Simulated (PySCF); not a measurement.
Input of a run (PBE0-D3(BJ)/def2-SVP geometry optimisation, gas phase (PySCF 2.14.0)), started from GFN2-xTB:
```
{"job": {"xc": "PBE0", "basis": "def2-SVP", "d3": "d3bj", "grid": 1, "shake": 0.01, "kind": "geom"}, "charge": 0, "multiplicity": 1}
C      3.197640    -0.017540    -0.979540
S      1.658760    -0.936380    -1.364820
Si     0.468140    -0.456860     0.372230
C     -0.139430     1.332210     0.296770
C     -1.370040     1.365170    -0.670630
O     -2.391460     0.466180    -0.330090
C     -2.082670    -0.884310    -0.629120
C     -1.062520    -1.514680     0.318160
H      3.860160    -0.151140    -1.788930
H      2.941770     1.061620    -0.888720
H      3.601040    -0.364090    -0.051040
H      1.328310    -0.682780     1.569860
H     -0.537890     1.654660     1.278160
H      0.553310     2.057020    -0.027510
H     -1.847420     2.345840    -0.628970
H     -1.021880     1.197980    -1.681360
H     -3.049710    -1.392610    -0.566140
H     -1.731710    -0.953850    -1.657500
H     -0.884330    -2.547340    -0.002000
H     -1.541090    -1.563710     1.323840
```

Output (energies in Eh, forces in Eh/bohr):
```
step   0  E = -959.71036504  max force = 0.047602
step   1  E = -959.71760371  max force = 0.009526
step   2  E = -959.71827922  max force = 0.002608
step   3  E = -959.71836688  max force = 0.000794
step   4  E = -959.71840157  max force = 0.001027
step   5  E = -959.71841997  max force = 0.000900
step   6  E = -959.71842429  max force = 0.000323
optimisation converged
```

Summarise the run.

The energy falls by 0.219 eV over 7 energy and gradient evaluations, the largest force component goes from 0.0476 to 3.2e-04 Eh/bohr, and the atoms move by 0.167 Å rms after alignment. The bond that changes most is C4–H14 (sp3 carbon bound to silicon to methylene hydrogen), which lengthens by 0.049 Å. Bonds longer at the end by more than 0.005 Å: 10 of 20; shorter: 7. Among the angles that change most is Si3–C4–H14, from 116.9° to 112.4°. Among the dihedrals that turn most is C1–S2–Si3–C8, from -171° to 176°. The energy never rose by more than 1e-6 Eh on the way. The first step brought 90 % of the lowering.

What are the final bond lengths?

C1–S2 1.821 Å, S2–Si3 2.149 Å, Si3–C4 1.884 Å, C4–C5 1.531 Å, C5–O6 1.404 Å, O6–C7 1.404 Å, C7–C8 1.532 Å, Si3–C8 1.881 Å, C1–H9 1.098 Å, C1–H10 1.099 Å, C1–H11 1.100 Å, Si3–H12 1.497 Å, C4–H13 1.104 Å, C4–H14 1.102 Å, C5–H15 1.101 Å, C5–H16 1.110 Å, C7–H17 1.101 Å, C7–H18 1.109 Å, C8–H19 1.102 Å, C8–H20 1.103 Å. Numbering counts from 1 in the input's order; the species is `CS[SiH]1CCOCC1`.

The run used 180 basis functions and 47 SCF cycles in all. Time: 3.2 min of wall time; peak memory 0.76 GiB. Hardware: one thread of an Arm Neoverse N1, no GPU (shared host).

PBE0-D3(BJ)/def2-SVP frequencies: not computed here. The numbers are those of one conformer.
